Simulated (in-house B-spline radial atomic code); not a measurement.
# Ionising the californium ion Cf⁺ with different functionals

Computed with an all-electron radial atomic-structure program (B-spline basis): four-component Dirac-Coulomb Hamiltonian, Fermi nucleus of rms radius 5.84348 fm, spin-restricted, spherical fractional occupations for the functionals. The ionisation energy is the difference of two self-consistent energies, [Rn] 5f10 7s1 → [Rn] 5f10, without Breit or QED terms; ε is the level of the shell that loses the electron (mean over j).

Hybrids are left out here: with spherical fractional occupations of an open shell their exact exchange keeps a self-interaction that integer-occupation calculations don't have.

| method | rung | ΔSCF (eV) | -ε(7s) (eV) |
| --- | --- | --- | --- |
| LDA VWN5 | LDA | 12.58 | 9.65 |
| relativistic LDA | LDA | 12.53 | 9.61 |
| LDA PW92 | LDA | ? | ? |
| LDA exchange-only | LDA | 11.65 | 8.72 |
| PBE | GGA | 12.32 | 9.35 |
| PBEsol | GGA | ? | ? |
| BLYP | GGA | 12.45 | 9.41 |
| RPBE | GGA | 12.24 | 9.19 |
| PW91 | GGA | 12.37 | 9.38 |
| BP86 | GGA | 12.37 | 9.54 |
| AM05 | GGA | 12.20 | 9.30 |
| OLYP | GGA | 12.12 | 8.95 |

Q: What does PBEsol give?

A: ΔSCF 12.24 eV, and -ε(7s) = 9.34 eV.

Q: What does LDA PW92 give?

A: ΔSCF 12.58 eV, and -ε(7s) = 9.65 eV.

Q: How do they compare with the NIST value?

A: NIST lists 12.0 eV ± 0.4 (semi-empirical, ground level to ground level). Errors run from -0.35 to +0.58 eV; all lie within about twice that uncertainty, so the table can't rank the methods.

Cost: 12 timed runs behind this took 5.2 to 8.2 s of wall time each (median 5.5 s), on one thread (processor not recorded).
